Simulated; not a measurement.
Results of a calculation; reference values are marked as such.
All-electron atom: Er3+ in [Kr] 4d10 4f11 5s2 5p5.5 6p0.5 (fractional occupations, a model configuration).

Code: a radial shooting solver on a logarithmic mesh with Libxc functionals. Model: Dirac Kohn-Sham, BP86, spin-unpolarised, spherical densities, point nucleus; open shells fill j = l - 1/2 first.

Energy parts (eV):
part                      energy
total                 -356448.16
kinetic                393530.94
electron-nucleus      -879693.83
Hartree                137329.64
exchange-correlation    -7614.91

Orbitals (lengths in bohr, moments of r in powers of bohr; r(90%) holds 90 % of the orbital's charge):
| orbital | occ. | eigenvalue (eV) | r(90%) | <1/r> |
|---|---|---|---|---|
| 1s1/2 | 2 | -57353.20 | 0.0369 | 77.59 |
| 2s1/2 | 2 | -9659.794 | 0.134 | 18.66 |
| 2p1/2 | 2 | -9201.974 | 0.118 | 18.63 |
| 2p3/2 | 4 | -8284.713 | 0.128 | 16.15 |
| 3s1/2 | 2 | -2193.259 | 0.330 | 6.827 |
| 3p1/2 | 2 | -1992.459 | 0.323 | 6.742 |
| 3p3/2 | 4 | -1799.841 | 0.342 | 6.110 |
| 3d3/2 | 4 | -1456.566 | 0.314 | 5.995 |
| 3d5/2 | 6 | -1414.485 | 0.319 | 5.840 |
| 4s1/2 | 2 | -462.2587 | 0.730 | 2.858 |
| 4p1/2 | 2 | -382.0100 | 0.752 | 2.749 |
| 4p3/2 | 4 | -338.5669 | 0.797 | 2.531 |
| 4d3/2 | 4 | -206.5065 | 0.866 | 2.311 |
| 4d5/2 | 6 | -198.5942 | 0.882 | 2.257 |
| 4f5/2 | 6 | -39.5203 | 1.29 | 1.725 |
| 4f7/2 | 5 | -38.3582 | 1.31 | 1.701 |
| 5s1/2 | 2 | -85.2092 | 1.76 | 1.092 |
| 5p1/2 | 2 | -62.6837 | 1.98 | 0.9726 |
| 5p3/2 | 3.5 | -56.6720 | 2.11 | 0.9000 |
| 6p1/2 | 0.5 | -19.9049 | 4.81 | 0.3772 |
| 6p3/2 | 0 | -18.9157 | 5.02 | 0.3587 |

The highest occupied level is 6p1/2 at -19.905 eV. Summed over all electrons, <r^2> = 37.95 bohr^2, which gives a Langevin (diamagnetic) susceptibility term of -30.1 x 10^-6 cm^3/mol. The density falls to 0.001 e/bohr^3 at r = 3.78 bohr.

Run on one thread of a shared host, so times are rough (Arm Neoverse N1): 0.25 s of CPU time, 0.25 s wall, 15 iterations on 2546 mesh points.
